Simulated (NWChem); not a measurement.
System meant: BNH4Cl2; SMILES of its parts ClBCl.N

The following NWChem deck was run.

```
start job
memory heap 200 mb stack 900 mb global 1100 mb
geometry units angstroms noautoz
  B     -0.202868     0.542951     0.000000
  H     -0.377540     1.741773     0.000000
  Cl     0.584115    -0.071008     1.544786
  Cl     0.584115    -0.071008    -1.544786
  N     -1.666079    -0.151101     0.000000
  H     -1.557341    -1.169156     0.000000
  H     -2.193378     0.115667     0.834408
  H     -2.193378     0.115667    -0.834408
end
basis spherical
  B library def2-svp
  H library def2-svp
  Cl library def2-svp
  N library def2-svp
end
dft
  xc xpbe96 cpbe96
  iterations 4
  mulliken
end
task dft energy
```

End of the output:

```
    Atom       Charge   Shell Charges
 -----------   ------   -------------------------------------------------------
    1 B    5     5.56   1.96  0.55  0.29  1.52  0.93  0.31
    2 H    1     1.06   0.66  0.37  0.04
    3 Cl  17    16.97   2.00  1.95  1.03  0.76  5.82  2.27  3.11  0.02
    4 Cl  17    16.97   2.00  1.95  1.03  0.76  5.82  2.27  3.11  0.02
    5 N    7     6.77   1.97  0.69  0.37  2.20  1.51  0.04
    6 H    1     0.90   0.58  0.20  0.11
    7 H    1     0.89   0.59  0.19  0.11
    8 H    1     0.89   0.59  0.19  0.11

 center of mass
 --------------
 x =   0.13767238 y =  -0.00758992 z =   0.00000000

 moments of inertia (a.u.)
 ------------------
         630.932383000411           0.000000000000           0.000000000000
           0.000000000000         867.651553900973           0.000000000000
           0.000000000000           0.000000000000         296.562517721066

     Multipole analysis of the density
     ---------------------------------

     L   x y z        total         alpha         beta         nuclear
     -   - - -        -----         -----         ----         -------
     0   0 0 0     -0.000000    -25.000000    -25.000000     50.000000

     1   1 0 0     -2.401263     -1.200631     -1.200631     -0.000000
     1   0 1 0     -0.517072     -0.258536     -0.258536      0.000000
     1   0 0 1      0.000000      0.000000      0.000000      0.000000

     2   2 0 0    -20.938203    -87.984565    -87.984565    155.030927
     2   1 1 0      1.011088     -0.209759     -0.209759      1.430606
     2   1 0 1      0.000000      0.000000      0.000000      0.000000
     2   0 2 0    -28.769128    -25.510863    -25.510863     22.252597
     2   0 1 1     -0.000000     -0.000000     -0.000000      0.000000
     2   0 0 2    -31.205336   -162.960569   -162.960569    294.715803

 ------------------------------------------------------------------------
 dft energy failed                                                                                  0
 ------------------------------------------------------------------------
 ------------------------------------------------------------------------
  current input line :
    24: task dft energy
 ------------------------------------------------------------------------
 ------------------------------------------------------------------------
 This type of error is most commonly associated with calculations not reaching convergence criteria
 ------------------------------------------------------------------------
 For more information see the NWChem manual at https://nwchemgit.github.io

0:dft energy failed:Received an Error in Communication
```

Find the fault in this run and fix the input.

Convergence was not reached. Cause: the SCF was allowed too few iterations. This input runs:
```
start job
memory heap 200 mb stack 900 mb global 1100 mb
geometry units angstroms noautoz
  B     -0.202868     0.542951     0.000000
  H     -0.377540     1.741773     0.000000
  Cl     0.584115    -0.071008     1.544786
  Cl     0.584115    -0.071008    -1.544786
  N     -1.666079    -0.151101     0.000000
  H     -1.557341    -1.169156     0.000000
  H     -2.193378     0.115667     0.834408
  H     -2.193378     0.115667    -0.834408
end
basis spherical
  B library def2-svp
  H library def2-svp
  Cl library def2-svp
  N library def2-svp
end
dft
  xc xpbe96 cpbe96
  iterations 150
  mulliken
end
task dft energy
```
It converges to -1001.67569 Ha (PBE/def2-SVP).
